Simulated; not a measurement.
Calculated with a radial shooting solver on a logarithmic mesh with Libxc functionals: scalar-relativistic Kohn-Sham, PBE, spin-unpolarised, spherical densities, finite nucleus; Fermi nuclear charge, rms radius of each element as measured or else 0.836 A^(1/3) + 0.57 fm. Response by self-consistent Sternheimer equations with the Hartree and adiabatic LDA kernel, the relativistic mass of each level held fixed and spin-orbit coupling left out. For heavy and open-shell atoms this level of theory can miss by tens of per cent. Rank Ra, Be3+, Er+, Pm+, Eu+, Ho2+, Sb+ (NIST ground configurations) by static dipole polarisability, largest first.

Answer. Ra 231.7, Pm+ 84.15, Eu+ 76.26, Er+ 61.08, Sb+ 25.95, Ho2+ 8.836, Be3+ 0.01953 bohr^3.

Run times: 7 timed runs behind this needed 0.11 to 1.9 s of wall time each (median 1.5 s), on one thread (processor not recorded).
